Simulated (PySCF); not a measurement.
Geometry:
```
atom   x (Å)   y (Å)   z (Å)
 Zn1   0.499  -0.015   1.357
 Cl2   1.218  -0.033   3.352
  O3  -0.782   0.959   0.298
  C4  -1.678   1.981   0.643
 Zn5  -0.466   0.040  -1.363
 Cl6  -1.188   0.061  -3.357
  O7   0.840  -0.910  -0.314
  C8   1.657  -2.004  -0.629
  H9  -1.974   2.558  -0.249
 H10  -2.598   1.576   1.103
 H11  -1.220   2.680   1.363
 H12   1.154  -2.964  -0.413
 H13   1.924  -1.997  -1.699
 H14   2.593  -1.975  -0.047
```

Geometry: PBE0-D3(BJ)/def2-SVP; GIAO absolute shieldings from PySCF, gas phase, non-relativistic, averaged over equivalent atoms.

At PBE0/pcSseg-1 (pcSseg-2 on Zn) (292 basis functions, 93 s wall time on 1 thread of an Arm Neoverse V1, shared host):
```tsv
atoms	σ (ppm)
Zn1/Zn5	1642.4
Cl2/Cl6	1106.1
O3/O7	339.0
C4/C8	126.1
H9/H10/H11/H12/H13/H14	27.35
```

Estimate the result of repeating the calculation with B3LYP/pcSseg-1 (pcSseg-2 on Zn).

Results:


```
                 atoms  σ at B3LYP/pcSseg-1 (pcSseg-2 on Zn)  change
               Zn1/Zn5                                1618.9   -23.5
               Cl2/Cl6                                1093.5   -12.6
                 O3/O7                                 328.8   -10.2
                 C4/C8                                 120.0    -6.1
H9/H10/H11/H12/H13/H14                                 27.43   +0.08
```

The largest change is at Zn1/Zn5 (Zn bonded to Cl, 2 O). Cost: 292 basis functions, 73 s wall time on 1 thread of an Arm Neoverse V1, shared host.
